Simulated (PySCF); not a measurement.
**Atomic charges by several schemes**

C7H7N.
Atom-mapped SMILES: `[CH2:1]=[CH:2][c:3]1[cH:4][cH:5][cH:6][cH:7][n:8]1` (hydrogens: H9, H10 on C1; H11 on C2; H12 on C4; H13 on C5; H14 on C6; H15 on C7)

Geometry (PBE0-D3(BJ)/def2-SVP, Å), atoms numbered from 1 in this order:
```xyz
15
C7H7N angstrom
C      2.8533    0.0951    0.4342
C      1.8246   -0.6885    0.0952
C      0.4304   -0.2261    0.0296
C     -0.5916   -1.1167   -0.3327
C     -1.9037   -0.6579   -0.3871
C     -2.1597    0.6748   -0.0796
C     -1.0761    1.4853    0.2697
N      0.1751    1.0559    0.3239
H      2.6812    1.1457    0.6828
H      3.8743   -0.2909    0.4706
H      1.9919   -1.7416   -0.1541
H     -0.3502   -2.1561   -0.5668
H     -2.7161   -1.3336   -0.6664
H     -3.1716    1.0839   -0.1077
H     -1.2397    2.5410    0.5183
```

Density: PBE0/pcSseg-1 (PySCF); schemes: Mulliken, IAO, Hirshfeld and ESP-fitted. Geometry: PBE0-D3(BJ)/def2-SVP, one conformer, isolated molecule.

Q: Which atoms carry the lowest charge in the Mulliken, IAO, Hirshfeld and ESP-fitted schemes?

A: All schemes include N8: Mulliken N8 (-0.458); IAO N8 (-0.286); Hirshfeld N8 (-0.146); ESP-fitted C4 and N8 (-0.610).

Q: At which atom do the 4 schemes differ most?

A: At C3: from +0.059 (Hirshfeld) to +0.841 e (ESP-fitted), 0.782 e apart.

Q: Give the atomic charges in each scheme.

A: In e:

```json
{"atom": "C1", "environment": "terminal =CH2 carbon", "Mulliken": "-0.087", "IAO": "-0.278", "Hirshfeld": "-0.084", "ESP-fitted": "-0.204"}
{"atom": "C2", "environment": "alkene CH carbon", "Mulliken": "-0.225", "IAO": "-0.155", "Hirshfeld": "-0.058", "ESP-fitted": "-0.513"}
{"atom": "C3", "environment": "substituted aromatic carbon", "Mulliken": "+0.167", "IAO": "+0.130", "Hirshfeld": "+0.059", "ESP-fitted": "+0.841"}
{"atom": "C4", "environment": "aromatic CH carbon", "Mulliken": "-0.108", "IAO": "-0.180", "Hirshfeld": "-0.054", "ESP-fitted": "-0.610"}
{"atom": "C5", "environment": "aromatic CH carbon", "Mulliken": "-0.007", "IAO": "-0.119", "Hirshfeld": "-0.032", "ESP-fitted": "+0.188"}
{"atom": "C6", "environment": "aromatic CH carbon", "Mulliken": "-0.187", "IAO": "-0.186", "Hirshfeld": "-0.056", "ESP-fitted": "-0.486"}
{"atom": "C7", "environment": "aromatic CH next to a ring nitrogen", "Mulliken": "+0.147", "IAO": "-0.003", "Hirshfeld": "+0.018", "ESP-fitted": "+0.333"}
{"atom": "N8", "environment": "pyridine-type nitrogen", "Mulliken": "-0.458", "IAO": "-0.286", "Hirshfeld": "-0.146", "ESP-fitted": "-0.610"}
{"atom": "H9", "environment": "vinylic hydrogen", "Mulliken": "+0.139", "IAO": "+0.166", "Hirshfeld": "+0.043", "ESP-fitted": "+0.125"}
{"atom": "H10", "environment": "vinylic hydrogen", "Mulliken": "+0.123", "IAO": "+0.152", "Hirshfeld": "+0.051", "ESP-fitted": "+0.157"}
{"atom": "H11", "environment": "vinylic hydrogen", "Mulliken": "+0.093", "IAO": "+0.141", "Hirshfeld": "+0.045", "ESP-fitted": "+0.205"}
{"atom": "H12", "environment": "aromatic hydrogen", "Mulliken": "+0.094", "IAO": "+0.152", "Hirshfeld": "+0.052", "ESP-fitted": "+0.206"}
{"atom": "H13", "environment": "aromatic hydrogen", "Mulliken": "+0.104", "IAO": "+0.157", "Hirshfeld": "+0.058", "ESP-fitted": "+0.107"}
{"atom": "H14", "environment": "aromatic hydrogen", "Mulliken": "+0.102", "IAO": "+0.157", "Hirshfeld": "+0.054", "ESP-fitted": "+0.194"}
{"atom": "H15", "environment": "aromatic hydrogen", "Mulliken": "+0.104", "IAO": "+0.153", "Hirshfeld": "+0.051", "ESP-fitted": "+0.066"}
```

Mean size of the charges over all atoms: ESP-fitted 0.323 e, IAO 0.161 e, Mulliken 0.143 e, Hirshfeld 0.058 e. Each set sums to the total charge, 0, to within 0.001 e. The Hirshfeld scheme weights the molecular density at each point by an atom's share of the summed free-atom densities. The IAO scheme projects the occupied orbitals on a minimal set of polarised atomic orbitals and counts the electrons in each atom's part of it.

Q: How many electrons does the IAO scheme count on N8?

A: Z − q = 7 − (-0.286) = 7.286.

Q: How closely do the schemes follow one another over all atoms?

A: Correlation coefficient and root-mean-square difference: IAO with Hirshfeld 0.97, 0.112 e; Mulliken with Hirshfeld 0.94, 0.116 e; Mulliken with IAO 0.86, 0.092 e; Mulliken with ESP-fitted 0.85, 0.261 e; Hirshfeld with ESP-fitted 0.80, 0.344 e; IAO with ESP-fitted 0.75, 0.288 e.

Timing: the PBE0/pcSseg-1 NMR shielding run behind this (15 atoms in its input) took 20 s (wall time) on one thread (processor not recorded).
